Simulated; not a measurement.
CH2OS, SMILES `O[C]S` (charge 0, multiplicity 3).

Cartesian coordinates (Å):
SMILES: O[C]S
```xyz
5

O     -1.2315     0.3017    -0.3825
C     -0.2109     0.4853     0.4472
S      1.2546    -0.3799     0.5934
H     -1.7288    -0.5006    -0.1643
H      1.9166     0.0935    -0.4938
```
Charge 0, spin multiplicity 3.

### Question
Give the CASSCF energy and the corrected energy for frozen-core SC-NEVPT2@CASSCF(2e,2o)/cc-pVTZ // PBE0-D3(BJ)/def2-TZVP run with an electronic-structure code.

### Answer

```
Quantity                   Result
-------------------  ------------
CASSCF energy        -511.3758 Ha
corrected energy     -511.9027 Ha
```

A triplet with two electrons in two orbitals is a single configuration, so each active orbital holds exactly one electron and the CASSCF energy equals the restricted open-shell Hartree–Fock energy.
